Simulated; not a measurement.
Reaction (formal exchange of groups at a B–Al bond): `[CH3][AlH][BH]O` + `CF` → `OBCF` + `[CH3][AlH2]`

Gas-phase electronic energies from the program, PBE0-D4/def2-TZVP geometries. CCSD(T)/CBS is the MP2 limit (def2-TZVPP, def2-QZVPP) plus CCSD(T) − MP2 in def2-TZVPP, frozen cores. This one scheme is used for every species. DFT in def2-TZVPP. Each species was taken in one conformer, which may not be the lowest.

```csv
species,CAM-B3LYP-D4 energy (Eh)
`[CH3][AlH][BH]O`,-384.24171
`CF`,-139.75775
`OBCF`,-240.48926
`[CH3][AlH2]`,-283.52966
```

(1) Work out ΔE.

Largest T1 diagnostic among the species: 0.013.

Answers

(1) ΔE = (-240.48926) + (-283.52966) − (-384.24171) − (-139.75775) = -0.01946 Eh = -51.1 kJ/mol. CCSD(T)/CBS gives -42.0 kJ/mol.

From BLYP to BHLYP (50 % exact exchange), in def2-TZVPP and without D4, ΔE moves by −8.2 kJ/mol. At CCSD(T), def2-SVP lies −8.5 kJ/mol from the extrapolated value and def2-TZVPP −0.0 kJ/mol. In def2-TZVPP, CCSD(T) changes the Hartree–Fock value by +12.8 kJ/mol (the triples alone add +2.0 kJ/mol) and MP2 changes it by +8.4 kJ/mol.

Wall-clock times of runs on species here (5 to 10 atoms): CCSD(T)/def2-SVP single point (4 runs), 0.25 to 3.4 s each; CCSD(T)/def2-QZVPP single point (2 runs), 16 s to 6.2 min each. They ran on 2 threads of Arm Neoverse V1 (where recorded). Some hosts were shared, so the times are rough. The program was a development build.
